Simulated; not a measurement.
Reaction (redistribution): `CN([SiH3])[AsH2]` + `C=C[SiH2][SiH2]O` → `C=C[SiH2][AsH2]` + `CN([SiH3])[SiH2]O`

Gas-phase electronic energies from the program, PBE0-D4/def2-TZVP geometries. CBS: MP2 limit from def2 TZ/QZ plus the TZ coupled-cluster correction, frozen cores. DFT in def2-TZVPP. For As outer-core shells are correlated without core-valence functions, which leaves a few kJ/mol of doubt a bond. Scalar relativity is left out up to krypton. One conformer a species, not always the lowest.

```
             level  ΔE (kcal/mol)
           PBE0-D4          -33.8
           ωB97M-V          -35.8
CCSD(T)/def2-TZVPP          -34.5
SCS-MP2/def2-QZVPP          -35.3
```

Question: What does CCSD(T)/CBS give? (Estimate.)

Answer: the program gave: -35.3 kcal/mol. The listed levels differ from it by 1.5, -0.5, 0.8, 0.0 kcal/mol.

Largest T1 diagnostic among the species: 0.012.

From PBE to PBE0 (25 % exact exchange), in def2-TZVPP and without D4, ΔE moves by −1.5 kcal/mol.

CCSD(T)/CBS has its own doubt, a few kJ/mol and more with outer-core shells, so smaller differences from it don't rank the levels.

Wall-clock times of runs on species here: CCSD(T)/def2-TZVPP single point (4 runs), 11 s to 4.2 min each. They ran on 2 to 4 threads of various AMD EPYC, Arm Neoverse and Intel Xeon processors, plus one NVIDIA H100 GPU for one of the runs. Shared hosts and GPUs; development build.
